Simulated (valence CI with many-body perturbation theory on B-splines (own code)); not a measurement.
# Level structure of Lv65+

Level of theory: valence CI with perturbative core correlation (CI+MBPT): five valence electrons over a frozen Dirac-Fock core [Kr] 4d10, a basis of 7 s, 7 p, 7 d, 7 f, 4 g, 2 h functions for each j, with the one-electron correlation potential Σ1 (screened to all orders), the two-electron term Σ2, the three-electron term Σ3, Breit, model QED; selected single and double excitations, second order for the rest, scaled by the run's own slope (own B-spline code, finite nucleus).

No measured spectrum was set against this ion. As an estimate, large intervals hold to a few tenths of a per cent, small ones and those within an open d or f shell to about a per cent. Among the levels kept, up to 970 cm⁻¹ of a level comes from second order outside the variational space, and about a tenth of that is noise between levels of different J, which matters for small intervals. Only levels of the ground parity were solved; by the run's estimate the other parity begins above the list, which can be wrong where configurations are misplaced. The start configuration was taken from a lighter ion of the sequence.

Levels 46 to 90 of 191, with energies above the lowest level, (4f5/2^5) J=5/2. "Leading %" is the weight of the configuration and term that name the level; weights of strongly mixed levels are sums over their largest components and can fall short. In the jj column 3d3/2^4 stands for four electrons in 3d with j = 3/2. Lifetimes count E1, E2, E3, M1 and M2 decay at the calculated energies, and are blank where another channel may lead or the interval is too uncertain; long ones can be off by a factor of two.

| No. | Configuration | Term | J | E (cm⁻¹) | Leading % | Lifetime | Leading jj |
| --- | --- | --- | --- | --- | --- | --- | --- |
| 46 | 4f⁵ | ²H° | 11/2 | 949040 | 40 | 1.53 μs | 4f5/2^3 4f7/2^2 (98 %) |
| 47 | 4f⁵ | ²I° | 13/2 | 955160 | 29 |  | 4f5/2^3 4f7/2^2 (98 %) |
| 48 | 4f⁵ | ²G° | 9/2 | 955320 | 30 |  | 4f5/2^3 4f7/2^2 (96 %) |
| 49 | 4f⁵ | ²F° | 7/2 | 956320 | 26 | 793 ns | 4f5/2^3 4f7/2^2 (97 %) |
| 50 | 4f⁵ | ²D° | 5/2 | 956950 | 36 | 1.67 μs | 4f5/2^3 4f7/2^2 (99 %) |
| 51 | 4f⁵ | ⁴P° | 1/2 | 992970 | 46 | 501 ns | 4f5/2^3 4f7/2^2 (99 %) |
| 52 | 4f⁵ | ⁴F° | 3/2 | 1002800 | 34 | 457 ns | 4f5/2^3 4f7/2^2 (98 %) |
| 53 | 4f⁵ | ⁴I° | 9/2 | 1012200 | 25 | 604 ns | 4f5/2^3 4f7/2^2 (96 %) |
| 54 | 4f⁵ | ⁶P° | 7/2 | 1016700 | 30 | 821 ns | 4f5/2^3 4f7/2^2 (94 %) |
| 55 | 4f⁵ | ⁴I° | 13/2 | 1017700 | 32 | 1.02 μs | 4f5/2^3 4f7/2^2 (98 %) |
| 56 | 4f⁵ | ²L° | 17/2 | 1034800 | 44 |  | 4f5/2^3 4f7/2^2 (98 %) |
| 57 | 4f⁵ | ²H° | 11/2 | 1044200 | 33 |  | 4f5/2^3 4f7/2^2 (96 %) |
| 58 | 4f⁵ | ²H° | 9/2 | 1055600 | 32 |  | 4f5/2^3 4f7/2^2 (98 %) |
| 59 | 4f⁵ | ²K° | 15/2 | 1074400 | 40 |  | 4f5/2^3 4f7/2^2 (96 %) |
| 60 | 4f⁵ | ²H° | 11/2 | 1085800 | 36 |  | 4f5/2^3 4f7/2^2 (98 %) |
| 61 | 4f⁵ | ²I° | 13/2 | 1086200 | 41 |  | 4f5/2^3 4f7/2^2 (97 %) |
| 62 | 4f⁵ | ⁴F° | 9/2 | 1090800 | 28 | 1.43 μs | 4f5/2^3 4f7/2^2 (98 %) |
| 63 | 4f⁵ | ²F° | 7/2 | 1091900 | 40 |  | 4f5/2^3 4f7/2^2 (96 %) |
| 64 | 4f⁵ | ⁴D° | 5/2 | 1093800 | 34 | 962 ns | 4f5/2^3 4f7/2^2 (96 %) |
| 65 | 4f⁵ | ⁴F° | 5/2 | 1109000 | 30 | 1.45 μs | 4f5/2^3 4f7/2^2 (95 %) |
| 66 | 4f⁵ | ²P° | 3/2 | 1122700 | 36 |  | 4f5/2^3 4f7/2^2 (94 %) |
| 67 | 4f⁵ | ²P° | 1/2 | 1147500 | 49 |  | 4f5/2^3 4f7/2^2 (91 %) |
| 68 | 4f⁵ | ²F° | 7/2 | 1160300 | 35 |  | 4f5/2^3 4f7/2^2 (93 %) |
| 69 | 4f⁵ | ²H° | 9/2 | 1181300 | 43 |  | 4f5/2^3 4f7/2^2 (92 %) |
| 70 | 4f⁵ | ⁶H° | 11/2 | 1217200 | 37 | 234 ns | 4f5/2^2 4f7/2^3 (97 %) |
| 71 | 4f⁵ | ⁶H° | 15/2 | 1220100 | 36 | 321 ns | 4f5/2^2 4f7/2^3 (98 %) |
| 72 | 4f⁵ | ⁶H° | 13/2 | 1228500 | 42 | 313 ns | 4f5/2^2 4f7/2^3 (95 %) |
| 73 | 4f⁵ | ⁶F° | 7/2 | 1243500 | 30 | 222 ns | 4f5/2^2 4f7/2^3 (97 %) |
| 74 | 4f⁵ | ⁴F° | 5/2 | 1244800 | 35 | 255 ns | 4f5/2^2 4f7/2^3 (94 %) |
| 75 | 4f⁵ | ²D° | 3/2 | 1248500 | 45 |  | 4f5/2^3 4f7/2^2 (82 %) |
| 76 | 4f⁵ | ⁶F° | 9/2 | 1249000 | 24 | 282 ns | 4f5/2^2 4f7/2^3 (96 %) |
| 77 | 4f⁵ | ⁴K° | 17/2 | 1249800 | 44 | 479 ns | 4f5/2^2 4f7/2^3 (99 %) |
| 78 | 4f⁵ | ⁴M° | 19/2 | 1253400 | 64 | 568 ns | 4f5/2^2 4f7/2^3 (99 %) |
| 79 | 4f⁵ | ⁴D° | 3/2 | 1263900 | 31 | 274 ns | 4f5/2^2 4f7/2^3 (92 %) |
| 80 | 4f⁵ | ²F° | 5/2 | 1267800 | 48 | 1.46 μs | 4f5/2^3 4f7/2^2 (76 %) |
| 81 | 4f⁵ | ⁴M° | 21/2 | 1270800 | 50 | 755 ns | 4f5/2^2 4f7/2^3 (99 %) |
| 82 | 4f⁵ | ⁴K° | 15/2 | 1272800 | 53 | 510 ns | 4f5/2^2 4f7/2^3 (99 %) |
| 83 | 4f⁵ | ⁴L° | 19/2 | 1276400 | 48 | 657 ns | 4f5/2^2 4f7/2^3 (100 %) |
| 84 | 4f⁵ | ⁴G° | 9/2 | 1276900 | 27 | 347 ns | 4f5/2^2 4f7/2^3 (97 %) |
| 85 | 4f⁵ | ⁴P° | 1/2 | 1280100 | 69 | 327 ns | 4f5/2^2 4f7/2^3 (99 %) |
| 86 | 4f⁵ | ⁶F° | 11/2 | 1288600 | 34 | 399 ns | 4f5/2^2 4f7/2^3 (93 %) |
| 87 | 4f⁵ | ²M° | 17/2 | 1293800 | 40 | 907 ns | 4f5/2^2 4f7/2^3 (99 %) |
| 88 | 4f⁵ | ⁴H° | 13/2 | 1295300 | 37 | 474 ns | 4f5/2^2 4f7/2^3 (98 %) |
| 89 | 4f⁵ | ⁴D° | 7/2 | 1299300 | 42 | 482 ns | 4f5/2^2 4f7/2^3 (96 %) |
| 90 | 4f⁵ | ⁴K° | 11/2 | 1300900 | 23 | 419 ns | 4f5/2^2 4f7/2^3 (98 %) |

Where two levels of one J and parity lie close, their mixing, g and order are uncertain.

Cost: the calculation behind this took 4.2 min (wall time) on one thread of Intel Xeon at 2.3 GHz. The host was shared with other jobs, which can slow a run.
